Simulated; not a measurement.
A geometry optimisation was started from the structure below. Al2(mu-H)2(OH)4 (a force-field geometry with lopsided bridges, each bridging H nearer to one Al; drawn with bonds 1 Al–Al, 2 Al–H, 4 Al–O, 4 H–O), all coordinates scaled by 1.25.

```xyz
12

Al     1.5849    -0.1169    -0.0302
Al    -1.5911     0.1159     0.0455
H     -0.0979     1.5481     0.0491
O      2.5346     0.0026     1.7769
H      3.0075     0.1031     2.8545
O      2.4198     0.0093    -1.8937
H      2.7636     0.0160    -3.0215
H      0.0923    -1.5457     0.0053
O     -2.4706    -0.0589     1.8830
H     -2.8255    -0.1419     3.0059
O     -2.5041     0.0420    -1.7837
H     -2.9136     0.0263    -2.8910
```
Charge 0, spin multiplicity 1.

The numbers are results of PBE0-D3(BJ)/def2-TZVP, restricted, not measurements.

After 40 energy evaluations the energy has fallen by 289.1 kcal/mol and the molecule has contracted to the intended doubly hydrogen-bridged dimer, its bridges now nearly symmetric. Against the start: Newly counted as bonds: Al1–Al2 (3.19 → 2.56 Å), Al1–H3 (2.37 → 1.74 Å), Al1–H8 (2.07 → 1.73 Å), Al2–H3 (2.07 → 1.73 Å), Al2–H8 (2.37 → 1.74 Å), O4–H5 (1.18 → 0.95 Å), O6–H7 (1.18 → 0.95 Å), O9–H10 (1.18 → 0.95 Å), O11–H12 (1.18 → 0.95 Å). The end point (Ci): minimum.

Final geometry:
```xyz
12

Al     1.2779    -0.0197     0.0813
Al    -1.2781     0.0209    -0.0803
H      0.0057     1.1729     0.0202
O      1.8624    -0.1033     1.6645
H      2.7659     0.0803     1.9116
O      2.2779     0.0460    -1.2776
H      1.9717     0.1478    -2.1762
H     -0.0061    -1.1718    -0.0176
O     -2.2802    -0.0459     1.2768
H     -1.9760    -0.1499     2.1759
O     -1.8598     0.1059    -1.6646
H     -2.7616    -0.0833    -1.9140
```

Bonds are judged by distance (1.2 times the sum of covalent radii, 1.32 for bridging hydrogen, 1.5 where pieces are held stiffly; atoms across a flat four-ring of two O, N, S or halogen bridges, and doubly bridged s-block atoms, are not joined).
